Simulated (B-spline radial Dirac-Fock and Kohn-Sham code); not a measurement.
**Scattering functions of Yb⁷⁺**

System: Yb⁷⁺, [Kr] 4d10 4f12 5s2 5p3.

Method: Dirac-Fock densities. Computed with a radial atomic solver. f₀ is the Fourier transform of the spherical electron density, S the Waller-Hartree incoherent function, and s = sin θ/λ. The electron scattering factor follows from the Mott-Bethe formula f_e = 0.023934 Å⁻¹·(Z − f₀)/s².

| s (Å⁻¹) | f₀ | S | f_e (Å) |
| --- | --- | --- | --- |
| 0 | 63.000 | 0.000 | – |
| 0.08 | 61.999 | 1.024 | 29.923 |
| 0.1 | 61.452 | 1.562 | 20.458 |
| 0.12 | 60.801 | 2.188 | 15.290 |
| 0.15 | 59.646 | 3.253 | 11.014 |
| 0.18 | 58.307 | 4.423 | 8.638 |
| 0.21 | 56.820 | 5.649 | 7.153 |
| 0.26 | 54.111 | 7.713 | 5.626 |
| 0.31 | 51.244 | 9.708 | 4.671 |
| 0.37 | 47.776 | 11.943 | 3.885 |
| 0.45 | 43.345 | 14.658 | 3.150 |
| 0.54 | 38.823 | 17.431 | 2.559 |
| 0.65 | 34.041 | 20.536 | 2.037 |
| 0.78 | 29.359 | 23.888 | 1.599 |
| 0.94 | 24.840 | 27.583 | 1.223 |
| 1.13 | 20.963 | 31.465 | 0.919 |
| 1.36 | 17.872 | 35.611 | 0.675 |
| 1.63 | 15.515 | 39.695 | 0.491 |
| 1.97 | 13.251 | 43.610 | 0.350 |
| 2.37 | 10.845 | 46.902 | 0.252 |
| 2.85 | 8.405 | 49.769 | 0.181 |
| 3.42 | 6.462 | 52.313 | 0.130 |
| 4.12 | 5.206 | 54.637 | 0.091 |

f₀ starts at the number of electrons, 63, and has fallen to half at s ≈ 0.72 Å⁻¹. The sum of ⟨r²⟩ over the electrons is 21.66 bohr². For an ion f_e diverges as s goes to zero, because of the net charge.
